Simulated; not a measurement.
`CCC(C(C)C)C(C)C` + CH₄ → `CC(C)C(C)C(C)C` + `CC`  (formal exchange of groups at a C–C bond)

Gas-phase electronic energies from the program, PBE0-D4/def2-TZVP geometries. CBS: MP2 limit from def2 TZ/QZ plus the TZ coupled-cluster correction, frozen cores. This one scheme is used for every species. DFT in def2-TZVPP. B3LYP here is the variant with VWN-RPA as its local correlation; programs differ in this. HSE06 is defined as in plane-wave codes. One conformer a species, not always the lowest.

(1) Is it downhill or uphill in electronic energy at CCSD(T)/CBS, and by how much? (An estimate is asked.)

(2) What do these levels give: B3LYP-D4, r2SCAN0-D4, HSE06-D4, ωB97M-V, r2SCANh, r2SCAN0, MP2/def2-SVP, CCSD(T)/def2-SVP, SCS-MP2/def2-TZVPP, CCSD(T)/def2-TZVPP, MP2/def2-QZVPP, CCSD/CBS(def2)? (An estimate is asked.)

Largest T1 diagnostic among the species: 0.009.

Answers

(1) The program gave: Uphill: ΔE = +0.09 eV.

(2) The program gave: B3LYP-D4 0.06, r2SCAN0-D4 0.07, HSE06-D4 0.07, ωB97M-V 0.09, r2SCANh 0.05, r2SCAN0 0.05, MP2/def2-SVP 0.09, CCSD(T)/def2-SVP 0.07, SCS-MP2/def2-TZVPP 0.07, CCSD(T)/def2-TZVPP 0.09, MP2/def2-QZVPP 0.11, CCSD/CBS(def2) 0.07 eV.

In def2-TZVPP, CCSD(T) changes the Hartree–Fock value by +0.14 eV (the triples alone add +0.02 eV) and MP2 changes it by +0.17 eV. Leaving LDA and LC-ωPBE aside and taking each functional with its dispersion term where it has one, the values, not all of them listed here, spread over 0.05 eV, from B2PLYP to B97M-V. LDA lies +0.09 eV from PBE without D4. The D4 term adds +0.08 eV with B3LYP and +0.05 eV with PBE0; it sums over pairs of atoms, weighted by their polarisabilities, and B3LYP, whose exchange is more repulsive, gets the larger term.

Wall times of runs on species here (5 to 29 atoms): CCSD(T)/def2-SVP single point (4 runs), 0.2 to 12 s each on 2 to 6 threads, plus one NVIDIA H100 GPU for 2 of the runs; HSE06-D4/def2-TZVPP single point, 2.1 s on one NVIDIA H100 GPU, with 6 threads; PBE0-D4/def2-TZVP vibrational analysis (2 runs), 1.7 to 20 s each on 2 threads; CCSD(T)/def2-QZVPP single point (2 runs), 4.8 s to 4.8 min each on 2 threads. The processor was AMD EPYC 7R13 (where recorded). Some hosts and some GPUs were shared with other jobs. The program was a development build.
